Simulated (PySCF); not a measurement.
# Magnetic susceptibility: `CCCC[C@@H](F)Cl`, C5H10ClF

Geometry (Å), atoms numbered from 1 in this order:
```xyz
17

C    -2.5607   -0.0695    0.4140
C    -1.2782   -0.3807   -0.3473
C    -0.0515    0.1751    0.3728
C     1.2394   -0.1481   -0.3811
C     2.4502    0.3934    0.3543
F     2.6005   -0.2279    1.5554
Cl    3.9446    0.1188   -0.5880
H    -3.4235   -0.4753   -0.1079
H    -2.5253   -0.5047    1.4098
H    -2.6948    1.0050    0.5150
H    -1.1742   -1.4621   -0.4547
H    -1.3355    0.0484   -1.3501
H     0.0039   -0.2510    1.3764
H    -0.1511    1.2584    0.4735
H     1.2153    0.2925   -1.3784
H     1.3492   -1.2291   -0.4831
H     2.3847    1.4687    0.5579
```

Method: GIAO KT3/pcSseg-1 magnetisability, rotational g tensor and spin-rotation constants, non-relativistic, gas phase in PySCF 2.14.0. Geometry: GFN2-xTB.

Problem. How diamagnetic is it, and how anisotropic?

Solution. Isotropic -1332 × 10⁻³⁰ J/T², or -80.2 × 10⁻⁶ cm³/mol; principal values -1419, -1328, -1247 × 10⁻³⁰ J/T², anisotropy 149 × 10⁻³⁰ J/T² (root of half the summed squared differences of the principal values). The susceptibility is in cgs units.

Problem. Split it along the inertial axes a, b, c into diamagnetic and paramagnetic parts about the centre of mass, with the quadrupole moment.

Solution. 
```tsv
axis	χ (10⁻⁶ cm³/mol)	diamagnetic (10⁻⁶ cm³/mol)	paramagnetic (10⁻⁶ cm³/mol)	summed x² of all electrons (Å²)	quadrupole Θ (D Å)
a	-83.6	-303.0	219.3	368.2	-3.56
b	-80.7	-1653.0	1572.3	50.0	-0.63
c	-76.2	-1774.0	1697.8	21.5	+4.19
```
Anisotropies 2χaa − χbb − χcc = -10.4 and 2χbb − χaa − χcc = -1.7 × 10⁻⁶ cm³/mol. Θ is traceless in Buckingham's convention.

Problem. And the rotational g tensor?

Solution. 
| axis | rotational constant (GHz) | g | nuclear part | electronic part |
| --- | --- | --- | --- | --- |
| a | 5.8970 | -0.0160 | 0.5916 | -0.6076 |
| b | 0.7671 | -0.0037 | 0.5629 | -0.5666 |
| c | 0.7047 | -0.0059 | 0.5562 | -0.5621 |

Asymmetric top; isotopes 12C, 35Cl, 19F, 1H; no vibrational averaging.

The PySCF run behind this (17 atoms in its input) took 37 s of wall time on one thread of Arm Neoverse V1, with a peak memory of 0.63 GiB. The host was shared with other jobs, which can slow a run.
